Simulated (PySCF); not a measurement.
Record of a relaxation.

Species: CH7ClGeSi.
Atom-mapped SMILES: `[Cl:1][CH2:2][SiH2:3][GeH3:4]` (hydrogens: H5, H6 on C2; H7, H8 on Si3; H9, H10, H11 on Ge4)

Method: PySCF, PBE0-D3(BJ)/def2-SVP geometry optimisation, gas phase; density fitting, grid level 1; the optimiser is geomeTRIC in internal coordinates, started from a GFN2-xTB structure with every atom displaced at random (about 0.01 Å). 7 of its 9 geometries are shown. The frame can shift and turn from step to step; on so coarse a grid that alone can change the energy by a few meV, and forces under 0.02 eV/Å are noise.

Step 0: E = -78039.3255 eV, largest atomic force 1.344 eV/Å
```
atom  x, y, z in Å  |  force x, y, z in eV/Å
Cl1    -0.988   -1.980   -0.005   -0.405   0.066  -0.026
C2     -1.656   -0.312    0.229    0.648  -0.332  -0.255
Si3    -0.328    0.912   -0.388    0.052  -0.677   0.534
Ge4     1.741   -0.170    0.070   -0.625   0.103   0.390
H5     -2.587   -0.249   -0.330   -0.348   0.006  -0.179
H6     -1.870   -0.203    1.289   -0.062   0.073   0.381
H7     -0.510    2.184    0.319   -0.005   0.529   0.241
H8     -0.514    1.132   -1.817   -0.048   0.104  -0.695
H9      2.897    0.750    0.118    0.910   0.987  -0.060
H10     1.766   -0.866    1.410   -0.227  -0.150   0.568
H11     2.088   -1.224   -0.911    0.109  -0.708  -0.898
```

Step 1: E = -78039.5073 eV, largest atomic force 0.266 eV/Å
```
atom  x, y, z in Å  |  force x, y, z in eV/Å
Cl1    -1.218   -2.042   -0.026   -0.012   0.083  -0.030
C2     -1.690   -0.321    0.219    0.031  -0.214   0.017
Si3    -0.301    0.846   -0.366   -0.047  -0.053  -0.003
Ge4     1.810   -0.164    0.084    0.229  -0.096   0.094
H5     -2.623   -0.176   -0.347    0.022   0.114   0.064
H6     -1.907   -0.194    1.290    0.011   0.015  -0.033
H7     -0.453    2.147    0.357   -0.010   0.034  -0.026
H8     -0.474    1.084   -1.831    0.040   0.026  -0.024
H9      2.964    0.876    0.105   -0.199  -0.084  -0.057
H10     1.787   -0.844    1.472   -0.027   0.059  -0.067
H11     2.144   -1.241   -0.973   -0.040   0.117   0.066
```

Step 3: E = -78039.5283 eV, largest atomic force 0.104 eV/Å
```
atom  x, y, z in Å  |  force x, y, z in eV/Å
Cl1    -1.283   -2.044   -0.147   -0.002  -0.009  -0.017
C2     -1.685   -0.338    0.223   -0.016   0.063  -0.057
Si3    -0.296    0.819   -0.371    0.010   0.001   0.018
Ge4     1.816   -0.173    0.107   -0.099   0.032  -0.006
H5     -2.634   -0.106   -0.281   -0.036   0.007   0.024
H6     -1.846   -0.249    1.306    0.037  -0.044   0.029
H7     -0.441    2.132    0.337   -0.024  -0.002  -0.011
H8     -0.450    1.065   -1.838    0.013  -0.029   0.006
H9      2.903    0.910    0.065    0.088   0.056   0.007
H10     1.798   -0.796    1.512    0.010  -0.016   0.033
H11     2.157   -1.249   -0.929    0.019  -0.059  -0.025
```

Step 4: E = -78039.5343 eV, largest atomic force 0.155 eV/Å
```
atom  x, y, z in Å  |  force x, y, z in eV/Å
Cl1    -1.328   -2.035   -0.234    0.006  -0.056  -0.020
C2     -1.684   -0.344    0.222   -0.041   0.145  -0.036
Si3    -0.295    0.809   -0.376    0.021   0.019   0.020
Ge4     1.819   -0.171    0.120   -0.122   0.070  -0.045
H5     -2.647   -0.068   -0.231   -0.026  -0.022   0.012
H6     -1.800   -0.295    1.314    0.038  -0.054   0.023
H7     -0.445    2.126    0.324   -0.020  -0.010  -0.002
H8     -0.443    1.050   -1.844    0.008  -0.042   0.005
H9      2.893    0.926    0.047    0.096   0.035   0.022
H10     1.804   -0.761    1.538    0.019  -0.022   0.037
H11     2.167   -1.264   -0.897    0.021  -0.064  -0.016
```

Step 5: E = -78039.5411 eV, largest atomic force 0.153 eV/Å
```
atom  x, y, z in Å  |  force x, y, z in eV/Å
Cl1    -1.391   -2.013   -0.367    0.005  -0.075  -0.023
C2     -1.682   -0.351    0.219   -0.038   0.147   0.020
Si3    -0.298    0.800   -0.383    0.018   0.039   0.009
Ge4     1.820   -0.159    0.136   -0.074   0.074  -0.059
H5     -2.666   -0.023   -0.148   -0.004  -0.036  -0.008
H6     -1.726   -0.375    1.318    0.022  -0.042   0.002
H7     -0.458    2.123    0.303   -0.006  -0.013   0.006
H8     -0.438    1.025   -1.854    0.002  -0.038   0.002
H9      2.895    0.939    0.028    0.052  -0.005   0.027
H10     1.808   -0.704    1.574    0.016  -0.016   0.021
H11     2.175   -1.288   -0.841    0.008  -0.035   0.002
```

Step 7: E = -78039.5444 eV, largest atomic force under 0.02 eV/Å
```
atom  x, y, z in Å  |  force x, y, z in eV/Å
Cl1    -1.404   -1.998   -0.439    0.004  -0.002  -0.004
C2     -1.676   -0.353    0.217    0.002  -0.001   0.015
Si3    -0.302    0.809   -0.388   -0.004   0.014  -0.005
Ge4     1.815   -0.142    0.141    0.014   0.000  -0.003
H5     -2.673   -0.020   -0.107    0.003  -0.002  -0.004
H6     -1.680   -0.426    1.315   -0.002  -0.001  -0.004
H7     -0.474    2.133    0.293   -0.001  -0.001   0.000
H8     -0.443    1.010   -1.862   -0.001  -0.005  -0.001
H9      2.918    0.929    0.031   -0.006  -0.009   0.004
H10     1.798   -0.670    1.589   -0.004   0.001  -0.002
H11     2.161   -1.301   -0.807   -0.005   0.005   0.002
```

Step 8: E = -78039.5445 eV, largest atomic force under 0.02 eV/Å
```
atom  x, y, z in Å  |  force x, y, z in eV/Å
Cl1    -1.391   -1.998   -0.437    0.002   0.004  -0.001
C2     -1.674   -0.353    0.217    0.003  -0.012   0.003
Si3    -0.303    0.813   -0.388   -0.001   0.006  -0.002
Ge4     1.813   -0.140    0.141    0.011  -0.007   0.005
H5     -2.671   -0.027   -0.110    0.000   0.001   0.000
H6     -1.680   -0.427    1.315   -0.002   0.001  -0.001
H7     -0.477    2.136    0.292   -0.001   0.001  -0.002
H8     -0.445    1.011   -1.862   -0.001   0.000   0.000
H9      2.921    0.926    0.036   -0.004  -0.001   0.000
H10     1.791   -0.671    1.588   -0.004   0.001  -0.002
H11     2.156   -1.299   -0.808   -0.002   0.005  -0.001
```

Question: Summarise the path.

Answer: The energy falls by 0.2189 eV from step 0 to step 8; nine tenths of that is first reached at step 3. It falls at every step. The largest force goes from 1.344 to under 0.02 eV/Å. Among the bonds Ge4–H9 changes most, from 1.478 to 1.541 Å; the atoms move by 0.256 Å rms after alignment.

Question: Follow the three bonds and two angles with the largest change from start to end.

Answer: 
```
step  E above end (eV)  largest force (eV/Å)  Ge4–H9 (Å)  Ge4–H11 (Å)  Si3–H8 (Å)  C2–Si3–Ge4 (°)  H9–Ge4–H10 (°)
   0            0.2189                 1.344       1.478        1.481       1.458           104.5           104.2
   1            0.0371                 0.266       1.554        1.545       1.493           109.1           107.1
   2            0.0256                 0.116       1.542        1.538       1.495           109.1           107.7
   3            0.0161                 0.104       1.536        1.533       1.495           109.3           108.6
   4            0.0101                 0.155       1.536        1.533       1.495           109.5           109.0
   5            0.0034                 0.153       1.540        1.535       1.495           109.6           108.9
   6            0.0007                 0.067       1.542        1.537       1.494           109.4           108.5
   7            0.0001            under 0.02       1.542        1.537       1.494           109.2           108.2
   8            0.0000            under 0.02       1.541        1.537       1.494           108.9           108.2
```

The cost below is that of the whole optimisation. On one thread of an Arm Neoverse N1, on a shared host, this took 83 s of wall time and 0.49 GiB of memory at its peak.
